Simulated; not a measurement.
`[NH2][GeH2][SiH2]F` + `[CH3][SnH]([NH2])[OH]` → `N[SiH2][GeH2][NH2]` + `[CH3][SnH]([OH])[F]`  (redistribution)

Isolated molecules relaxed with PBE0-D4/def2-TZVP; ΔE leaves out vibrations. CCSD(T)/CBS adds triple-zeta CCSD(T) − MP2 to the extrapolated MP2 energy (def2 sets, frozen cores). Functionals use def2-TZVPP. def2 core potentials past Kr. For Ge, Sn outer-core shells are correlated without core-valence functions, which leaves a few kJ/mol of doubt a bond. Scalar relativity is left out up to krypton. One conformer a species, not always the lowest.

(1) Is it downhill or uphill in electronic energy at CCSD(T)/CBS, and by how much? (An estimate is asked.)

(2) What do these levels give: PBE-D4, B2PLYP, PBE0, CCSD(T)/def2-TZVPP, SCS-MP2/def2-QZVPP, MP2/CBS(def2)? (An estimate is asked.)

Largest T1 diagnostic among the species: 0.013.

Answers

(1) The program gave: Uphill: ΔE = +14.0 kJ/mol.

(2) The program gave: PBE-D4 2.9, B2PLYP 11.7, PBE0 7.2, CCSD(T)/def2-TZVPP 16.9, SCS-MP2/def2-QZVPP 15.7, MP2/CBS(def2) 15.3 kJ/mol.

From PBE to PBE0 (25 % exact exchange), in def2-TZVPP and without D4, ΔE moves by +3.8 kJ/mol.

Wall times of runs on species here (9 to 12 atoms): PBE-D4/def2-TZVPP single point (4 runs), 1.5 to 2.5 s each; CCSD(T)/def2-TZVPP single point (4 runs), 60 s to 3.2 min each. They ran on 4 threads of Arm Neoverse V1 or Arm Neoverse V2 (where recorded). Some hosts were shared with other jobs. The program was a development build.
